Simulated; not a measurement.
Correlation energies from several functionals, in hartree. Species: Sb3+ [Kr] 4d10 5s2; Ru14+ [Ar] 3d10 4s2; Mn [Ar] 3d5 4s2. Method: non-relativistic Kohn-Sham, PBE, spin-polarised, spherical densities, point nucleus; computed with a radial shooting solver on a logarithmic mesh with Libxc functionals. Every spin shell is full or empty, so the densities are truly spherical. Functionals are evaluated on that one density, not self-consistently.

| functional | Sb3+ | Ru14+ | Mn |
|---|---|---|---|
| PW92 | -4.7277 | -3.2041 | -2.0527 |
| PBEsol | -2.9672 | -1.8428 | -1.2050 |
| LYP | -2.4954 | -1.6054 | -1.0853 |
| P86 | -2.9733 | -1.8756 | -1.1917 |
| PW91 | -2.8380 | -1.7744 | -1.1376 |
| OP (B88) | -2.4266 | -1.5633 | -1.0370 |
| revTPSS | -2.6548 | -1.6258 | -1.0688 |
| SCAN | -2.6183 | -1.6128 | -1.0584 |

Timing: 3 timed runs behind this needed 0.23 to 0.3 s of wall time each, on one thread (processor not recorded).
